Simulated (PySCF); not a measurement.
## Ho(CH3)3: from a saddle point downhill

PySCF 2.14.0, RKS PBE0, Ho lcecp-1-SVP with ECP56, C def2-SVP, H def2-SVP; non-relativistic Hamiltonian with scalar-relativistic core potentials where named; density fitting; no spin-orbit coupling. Relaxed within the symmetry of its start, the geometry (C3h) is

```xyz
13

Ho    0.0000    0.0000    0.0000
C     2.3787   -0.0125    0.0000
H     2.8088    0.5122   -0.8777
H     2.8088    0.5122    0.8777
H     2.8329   -1.0226    0.0000
C    -1.1786    2.0663    0.0000
H    -1.8480    2.1764   -0.8777
H    -1.8480    2.1764    0.8777
H    -0.5309    2.9647    0.0000
C    -1.2002   -2.0538    0.0000
H    -0.9608   -2.6885   -0.8777
H    -0.9608   -2.6885    0.8777
H    -2.3020   -1.9421    0.0000
```

and its lowest harmonic modes are -76, -61, -61, -50, 97, 97 cm⁻¹ (negative: unstable). It was moved along the lowest mode and relaxed again, within the group C3 that the move left.

Where does it end, and how much lower?

In C3, 0.099 eV lower, after 23 steps:
```xyz
13

Ho    0.0000    0.0000   -0.8005
C     2.2105   -0.0030    0.0073
H     2.9839    0.2978   -0.7272
H     2.3066    0.7054    0.8535
H     2.5159   -0.9947    0.3936
C    -1.1026    1.9158    0.0073
H    -1.7499    2.4352   -0.7272
H    -1.7642    1.6448    0.8535
H    -0.3965    2.6761    0.3936
C    -1.1079   -1.9128    0.0073
H    -1.2340   -2.7331   -0.7272
H    -0.5424   -2.3502    0.8535
H    -2.1193   -1.6815    0.3936
```

How do the contacts change?


| contact | saddle (Å) | end (Å) |
| --- | --- | --- |
| Ho1–C2 (CH3) | 2.379 | 2.353 |
| Ho1–C6 (CH3) | 2.379 | 2.353 |
| Ho1–C10 (CH3) | 2.379 | 2.353 |


No frequency check is given for the end, and other unstable modes may remain.

An lcecp potential fixes the number of 4f electrons, so in runs with it no electron can move into or out of that shell.

State: singlet in the valence, with the 4f electrons in the core potential.

Time and hardware: 3 timed runs behind this (inputs of 13 atoms) took 91 s to 3.9 min of wall time each, on 2 threads of Arm Neoverse V1. The hosts were shared with other jobs, which can slow a run.
